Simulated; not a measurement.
C₂H₃BN₂O, SMILES OB1C=NC=N1.

Geometry optimised at PBE0-D3(BJ)/def2-SVP. The structure was generated by enumeration, and PubChem lists no compound with its InChIKey, so it may never have been made. Other conformers were not sampled.

Two levels are set side by side: PBE/def2-SVPD and CAM-B3LYP/def2-SVPD. Energy differences of separate SCF runs at the same geometry; the states with an electron removed or added have multiplicity 2 and 2. Differences are taken from unrounded values.

| quantity | PBE |
|---|---|
| vertical ionisation energy (eV) | 9.60 |
| vertical electron affinity (eV) | 1.13 |
| vertical singlet–triplet gap (eV) | 2.13 |

These are the PBE values. What does CAM-B3LYP give? (An estimate is asked for; the answer gives what the named calculation found.)


```
quantity                           CAM-B3LYP  PBE minus CAM-B3LYP
---------------------------------  ---------  -------------------
vertical ionisation energy (eV)        10.19                -0.59
vertical electron affinity (eV)         1.07                 0.06
vertical singlet–triplet gap (eV)       2.62                -0.49
```
